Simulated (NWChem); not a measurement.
# GaAsH$_{6}$O; SMILES of its parts [AsH3].[OH][GaH2]

```xyz
9

Ga    -0.3755     1.2604    -0.0025
H     -1.0752     1.4676     1.3917
H     -1.0531     1.3726    -1.4100
O      1.4317     1.4231    -0.0660
H      1.8313     1.5916     0.7927
As    -0.0100    -1.4649    -0.0022
H      0.9038    -1.9837     1.0874
H      0.8537    -1.9024    -1.1633
H     -0.9447    -2.6609    -0.0188
```
Atoms are numbered in this order, from 1.

Program: NWChem. Pople sets run with spherical d functions. The geometry was optimised at PBE0/def2-SVP. Total energies compare along this basis series because the functional is fixed.

```json
[
 {"level": "Hartree-Fock/STO-3G", "basis functions": "47", "energy (Ha)": "-4187.4823", "highest occupied level (eV)": "-5.80", "orbital gap (eV)": "14.03", "dipole (D)": "4.76"},
 {"level": "Hartree-Fock/3-21G", "basis functions": "65", "energy (Ha)": "-4215.1733", "highest occupied level (eV)": "?", "orbital gap (eV)": "?", "dipole (D)": "3.40"},
 {"level": "Hartree-Fock/6-31G*", "basis functions": "90", "energy (Ha)": "-4235.2042", "highest occupied level (eV)": "-10.81", "orbital gap (eV)": "13.36", "dipole (D)": "3.46"},
 {"level": "Hartree-Fock/6-311G**", "basis functions": "142", "energy (Ha)": "-4235.7389", "highest occupied level (eV)": "-10.87", "orbital gap (eV)": "13.04", "dipole (D)": "3.39"}
]
```

What belongs in the gaps?


- Hartree-Fock/3-21G, highest occupied level (eV): -10.69
- Hartree-Fock/3-21G, orbital gap (eV): 13.56
